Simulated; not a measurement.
Reaction (hydrogenolysis of the Si–B bond): `CB[SiH2]CC` + H₂ → `CC[SiH3]` + `BC`

Program: an electronic-structure code. Geometries: PBE0-D4/def2-TZVP. ΔE: electronic, gas phase. CCSD(T)/CBS is the MP2 limit (def2-TZVPP, def2-QZVPP) plus CCSD(T) − MP2 in def2-TZVPP, frozen cores. This one scheme is used for every species. DFT in def2-TZVPP. B3LYP here is the variant with VWN-RPA as its local correlation; programs differ in this. One conformer a species, not always the lowest.

`CB[SiH2]CC`:

```xyz
16

C    -1.872    1.284   -0.200
B    -0.878    1.220    0.993
Si    0.990    0.459    0.897
C     1.317   -0.621   -0.613
C     0.492   -1.904   -0.615
H    -2.920    1.178    0.096
H    -1.787    2.325   -0.558
H    -1.658    0.638   -1.052
H    -1.214    1.741    2.023
H     1.933    1.623    0.902
H     1.288   -0.331    2.131
H     2.385   -0.857   -0.654
H     1.104   -0.029   -1.511
H     0.684   -2.510   -1.505
H     0.718   -2.523    0.258
H    -0.581   -1.693   -0.591
```

H₂:

```xyz
2

H     0.182    0.132   -0.298
H    -0.182   -0.132    0.298
```

`CC[SiH3]`:

Cartesian coordinates in Å:
```
C -0.805 0.974 -0.650
C 0.342 -0.032 -0.625
Si 0.536 -0.901 1.027
H -0.891 1.462 -1.624
H -0.663 1.758 0.099
H -1.763 0.492 -0.438
H 1.291 0.462 -0.863
H 0.198 -0.796 -1.397
H -0.709 -1.642 1.372
H 0.795 0.091 2.107
H 1.667 -1.868 0.993
```

`BC`:

Cartesian coordinates in Å:
```
B -0.498 0.106 0.716
C 0.340 -0.021 -0.579
H -0.131 0.800 1.622
H -1.498 -0.537 0.869
H 0.976 0.836 -0.808
H 1.030 -0.855 -0.355
H -0.218 -0.329 -1.465
```

| level | ΔE (kcal/mol) | difference from CCSD(T)/CBS |
| --- | --- | --- |
| PBE-D4 | -6.5 | 2.9 |
| r2SCAN-D4 | -8.4 | 1.0 |
| B3LYP-D4 | -9.8 | -0.4 |
| ωB97X-V | -10.0 | -0.6 |
| B2PLYP | -11.9 | -2.5 |
| r2SCAN | -9.0 | 0.4 |
| B3LYP | -12.7 | -3.3 |
| HF/def2-TZVPP | -17.8 | -8.4 |
| MP2/def2-TZVPP | -10.1 | -0.7 |
| SCS-MP2/def2-TZVPP | -11.7 | -2.3 |
| CCSD/def2-TZVPP | -11.3 | -1.9 |
| CCSD(T)/def2-TZVPP | -10.0 | -0.6 |
| MP2/def2-QZVPP | -9.8 | -0.4 |
| HF/CBS(def2) | -17.9 | -8.5 |
| MP2/CBS(def2) | -9.5 | -0.1 |
| CCSD/CBS(def2) | -10.7 | -1.3 |
| CCSD(T)/CBS | -9.4 | 0 |

Largest T1 diagnostic among the species: 0.011.

From PBE to PBE0 (25 % exact exchange), in def2-TZVPP and without D4, ΔE moves by −1.5 kcal/mol. In def2-TZVPP, CCSD(T) changes the Hartree–Fock value by +7.9 kcal/mol (the triples alone add +1.3 kcal/mol) and MP2 changes it by +7.8 kcal/mol.

CCSD(T)/CBS has its own doubt, a few kJ/mol and more with outer-core shells, so smaller differences from it don't rank the levels.

Wall times of runs on species here (2 to 16 atoms): PBE0-D4/def2-TZVPP single point (4 runs), 0.05 to 3.2 s each on 2 to 4 threads; CCSD(T)/def2-QZVPP single point (2 runs), 0.15 to 6.5 s each on 2 threads, plus one NVIDIA H100 GPU for one of the runs; B3LYP-D4/def2-TZVPP single point (4 runs), 0.1 to 6.5 s each on 2 to 4 threads; wB97X-V/def2-TZVPP single point (4 runs), 0.15 to 9.5 s each on 2 to 4 threads; MP2/def2-QZVPP single point (2 runs), 26 to 36 s each on 2 to 4 threads; CCSD(T)/def2-TZVPP single point (4 runs), 0.1 s to 8.6 min each on 2 to 4 threads. The processor was Intel Xeon Platinum 8375C (where recorded). Some hosts and some GPUs were shared, so the times are rough. The program was a development build.
